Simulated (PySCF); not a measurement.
Geometry:
```
atom   x (Å)   y (Å)   z (Å)
 Cu1  -0.548  -1.755   0.420
  O2   1.132  -1.021  -0.264
  C3   1.295   0.200  -0.485
  C4   2.706   0.544  -0.989
  F5   3.020  -0.221  -2.029
  F6   3.596   0.320  -0.024
  F7   2.821   1.817  -1.365
  C8   0.381   1.248  -0.313
  C9  -0.920   1.041   0.163
 C10  -1.842   2.261   0.324
 F11  -2.913   2.124  -0.453
 F12  -1.242   3.406   0.001
 F13  -2.253   2.353   1.585
 O14  -1.469  -0.035   0.492
 H15   0.692   2.260  -0.559
 C16  -1.646  -3.278   1.020
 C17  -0.523  -3.704   0.696
 H18  -2.671  -3.211   1.360
 H19   0.319  -4.356   0.505
```

Theory: shieldings: GIAO B3LYP/pcSseg-1 (pcSseg-2 on Cu), PBE0-D3(BJ)/def2-SVP geometry, in PySCF 2.14 (one conformer, no solvent, no relativistic terms, rapidly exchanging positions averaged).

δ = σ(ref) − σ, references computed at the same level: 13C and 1H against TMS; 17O against H2O; CFCl3 for 19F.

| atoms | nucleus | count | δ (ppm) |
| --- | --- | --- | --- |
| F5/F6/F7/F11/F12/F13 | 19F | 6 | -92.5 |
| H18/H19 | 1H | 2 | 5.10 |
| C16/C17 | 13C | 2 | 88.9 |
| C4/C10 | 13C | 2 | ? |
| O2/O14 | 17O | 2 | 340.5 |
| H15 | 1H | 1 | ? |
| C3/C9 | 13C | 2 | 186.1 |
| C8 | 13C | 1 | 93.6 |

Estimate the values marked ?.

## Answers


- C4/C10: 124.8 ppm, carbon bonded to C, 3 F
- H15: 6.39 ppm, hydrogen on a carbon bonded to 2 C

Shifts are as computed, not scaled to solution data. Of 1313 compounds with measured shifts, 239 miss one by over three times the rms of a fit or turn the order of signals round; such compounds aren't used in these exercises. Unscaled 19F shifts against computed CFCl3 carry errors that often reach 10 to 50 ppm. Unscaled 17O shifts of doubly bonded oxygen tend to come out too high, by tens of ppm or more. Experimental scales use liquid or dissolved standards, which lie at an offset from isolated H2O (liquid H2O: subtract about 36 ppm).

Timing: the B3LYP/pcSseg-1 Cu:pcSseg-2 NMR shielding run behind this (19 atoms in its input) took 69 s of wall time on 2 threads of Intel Xeon 6975P-C, with a peak memory of 2.9 GiB. The host was shared with other jobs, which can slow a run.
